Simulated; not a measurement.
The numbers below are computed, except where a source is named.
Problem. Valence configurations of Th+ (all share [Rn]). Level of theory: scalar-relativistic Kohn-Sham, r2SCAN, spin-polarised, spherical densities, finite nucleus; open shells are filled with parallel spins first (spin-orbit coupling, left out, can overturn this in heavy ions); meta-GGA in the generalised Kohn-Sham scheme; Fermi nuclear charge, rms radius 5.7848 fm (a radial shooting solver on a logarithmic mesh with Libxc functionals). Order these by energy: 6d1 7s2; 5f0.5 6d1 7s1.5; 7s2 7p1; 6d2 7s0.5 7p0.5; 6d1 7s1 7p1; 6d2 7s1; 6d1 7s1.5 7p0.5; 5f2 6d1; 6d3; 6d1.5 7s1.5.

Solution. From the lowest, in eV above it: 6d2 7s1 0.000; 5f0.5 6d1 7s1.5 0.464; 6d1.5 7s1.5 0.646; 6d1 7s2 0.787; 6d3 0.850; 6d2 7s0.5 7p0.5 2.253; 6d1 7s1.5 7p0.5 2.581; 5f2 6d1 3.646; 6d1 7s1 7p1 3.768; 7s2 7p1 4.768. NIST lists [Rn] 6d1 7s2 as the ground configuration; this level of theory puts 6d2 7s1 lower, by 0.787 eV. The energies are those of spherical high-spin densities, not of single terms.

Timing: 10 timed runs behind this needed 0.38 to 0.47 s of wall time each (median 0.42 s), on one thread (processor not recorded).
